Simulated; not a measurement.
Input (CCSD(T)/def2-TZVPP):

Input:
```yaml
crystal:
  periodic: [false, false, false]
  atoms:
    - {symbol: Re, position_ang: [-0.00000000, -0.00000000, -0.19736517]}
    - {symbol: F, position_ang: [0.00000000, 0.00000000, 1.64470974]}
basis:
  gaussian:
    orbitals: def2-TZVPP
magnetization: {spin_polarized: true, initial_magnetization: 2}
correlation: {method: ccsd_t, electrons: outside_noble_gas}
```

Output:

```
Functional definition: HF
integrals: 0.12 GiB planned
585 factors; integrals over basis functions are off by at most 8.8e-4 eV
mean field: 0.16 GiB planned
mean field evaluation 1: about -4811.8464 eV, gradient 2.1e1 eV
mean field evaluation 2: about -4811.8608 eV, gradient 2.1e1 eV
mean field evaluation 4: about -4813.8903 eV, gradient 3.5e0 eV
mean field evaluation 8: about -4814.1218 eV, gradient 5.3e-1 eV
mean field evaluation 16: about -4814.1644 eV, gradient 2.2e-1 eV
mean field evaluation 32: about -4815.3497 eV, gradient 1.3e-1 eV
mean field evaluation 64: about -4814.4365 eV, gradient 9.2e-2 eV
mean field evaluation 96: about -4815.2738 eV, gradient 1.1e-1 eV
mean field evaluation 128: about -4814.1217 eV, gradient 4.8e-1 eV
mean field evaluation 160: about -4815.0990 eV, gradient 2.3e0 eV
mean field evaluation 192: about -4814.4184 eV, gradient 6.3e-2 eV
mean field evaluation 224: about -4815.3416 eV, gradient 1.3e-1 eV
mean field evaluation 256: about -4815.3498 eV, gradient 3.6e-2 eV
mean field evaluation 288: about -4815.3468 eV, gradient 7.2e-2 eV
mean field evaluation 320: about -4815.3175 eV, gradient 2.8e-1 eV
mean field evaluation 352: about -4815.2157 eV, gradient 2.1e0 eV
mean field evaluation 384: about -4813.9075 eV, gradient 1.9e0 eV
mean field evaluation 416: about -4815.3479 eV, gradient 1.5e-1 eV
mean field evaluation 448: about -4814.6342 eV, gradient 9.6e-1 eV
mean field evaluation 480: about -4814.6160 eV, gradient 1.7e0 eV
mean field evaluation 512: about -4815.2281 eV, gradient 2.1e-1 eV
mean field evaluation 544: about -4815.3499 eV, gradient 2.6e-4 eV
mean field evaluation 576: about -4815.3165 eV, gradient 2.1e-1 eV
mean field evaluation 608: about -4814.6455 eV, gradient 2.3e-4 eV
mean field evaluation 640: about -4815.0058 eV, gradient 2.6e-1 eV
mean field evaluation 672: about -4814.9130 eV, gradient 1.2e0 eV
mean field evaluation 704: about -4815.0230 eV, gradient 1.2e-3 eV
mean field evaluation 736: about -4814.4164 eV, gradient 1.2e-2 eV
mean field evaluation 768: about -4814.4161 eV, gradient 2.9e-2 eV
mean field evaluation 800: about -4814.3924 eV, gradient 1.6e0 eV
mean field evaluation 832: about -4814.2362 eV, gradient 5.3e-1 eV
mean field evaluation 864: about -4814.5948 eV, gradient 1.8e0 eV
mean field evaluation 896: about -4814.5980 eV, gradient 1.2e0 eV
mean field evaluation 928: about -4814.0356 eV, gradient 2.3e0 eV
mean field evaluation 960: about -4814.4365 eV, gradient 2.1e-2 eV
mean field evaluation 992: about -4814.5154 eV, gradient 7.6e-1 eV
mean field evaluation 1024: about -4814.6485 eV, gradient 5.2e-1 eV
mean field evaluation 1056: about -4814.5408 eV, gradient 5.4e-1 eV
mean field evaluation 1088: about -4814.7140 eV, gradient 1.4e0 eV
mean field evaluation 1120: about -4814.6436 eV, gradient 1.8e-3 eV
mean field evaluation 1152: about -4814.0620 eV, gradient 2.1e0 eV
mean field evaluation 1184: about -4814.7544 eV, gradient 1.8e0 eV
mean field evaluation 1216: about -4814.7263 eV, gradient 1.5e0 eV
mean field evaluation 1248: about -4814.7883 eV, gradient 4.0e-1 eV
mean field evaluation 1280: about -4814.7558 eV, gradient 2.5e-4 eV
mean field -4815.34989378 eV, -176.9608446351 hartree, gradient 9.5e-9 eV, S^2 3.574663; 28 other end points of the search recorded, 0 dependent functions left out
determinant -4815.34989378 eV, -176.9608446351 hartree, with singles and doubles -4826.69814078 eV, -177.3778850200 hartree
determinant -4815.27388867 eV, -176.9580514986 hartree, with singles and doubles -4826.75416186 eV, -177.3799437567 hartree
determinant -4815.02296166 eV, -176.9488301011 hartree, with singles and doubles -4826.50382028 eV, -177.3707438736 hartree
determinant -4814.75583104 eV, -176.9390132320 hartree, with singles and doubles -4826.20970536 eV, -177.3599353496 hartree
determinant -4814.64552657 eV, -176.9349596177 hartree, with singles and doubles -4826.31579772 eV, -177.3638341720 hartree
determinant -4814.64364823 eV, -176.9348905896 hartree, with singles and doubles -4826.00989682 eV, -177.3525925212 hartree
determinant -4814.43657413 eV, -176.9272807568 hartree, with singles and doubles -4825.91625367 eV, -177.3491511990 hartree
determinant -4814.41636678 eV, -176.9265381505 hartree, with singles and doubles -4825.72986829 eV, -177.3423016626 hartree
determinant -4814.27247258 eV, -176.9212501361 hartree, with singles and doubles -4825.88943635 eV, -177.3481656807 hartree
determinant -4814.08103591 eV, -176.9142149684 hartree, with singles and doubles -4825.37094531 eV, -177.3291114864 hartree
determinant -4814.05742133 eV, -176.9133471485 hartree, with singles and doubles -4825.67595058 eV, -177.3403202232 hartree
determinant -4815.34989378 eV, -176.9608446351 hartree, with singles and doubles -4826.85592436 eV, -177.3836834596 hartree
determinant -4815.27388867 eV, -176.9580514986 hartree, with singles and doubles -4826.91163358 eV, -177.3857307358 hartree
determinant -4815.02296166 eV, -176.9488301011 hartree, with singles and doubles -4826.86026070 eV, -177.3838428175 hartree
determinant -4814.75583104 eV, -176.9390132320 hartree, with singles and doubles -4826.23394167 eV, -177.3608260176 hartree
determinant -4814.64552657 eV, -176.9349596177 hartree, with singles and doubles -4826.70856855 eV, -177.3782682337 hartree
5 core orbitals not correlated
reference -4815.27388867 eV, -176.9580514986 hartree; 8, 6 occupied and 74, 76 virtual orbitals, 585 factors
second order -10.98983412 eV of doubles, -0.00000000 eV of singles
coupled cluster: 0.36 GiB planned
cycle   1  -11.63774745 eV  change   -2.5e-6 eV  update   6.8e-6
cycle   2  -11.63774955 eV  change   -2.1e-6 eV  update   6.3e-6
cycle   3  -11.63776505 eV  change   -1.5e-5 eV  update   5.7e-6
cycle   4  -11.63777474 eV  change   -9.7e-6 eV  update   3.1e-6
cycle   5  -11.63777938 eV  change   -4.6e-6 eV  update   1.9e-6
coupled cluster: 0.36 GiB planned
perturbative correction -0.78778201 eV, -0.0289504548 hartree
WARN: the results are in doubt because among natural orbitals the method converges to other amplitudes
Total energy: -4827.69945005 eV, -177.4146824572 hartree
In doubt: among natural orbitals the method converges to other amplitudes
```

The spin state was set by rule; other spins were not relaxed.

The program attaches cautions to this result: other amplitudes.

The determinant is spin-contaminated: <S^2> is 3.31 against 2.00 for a pure state.
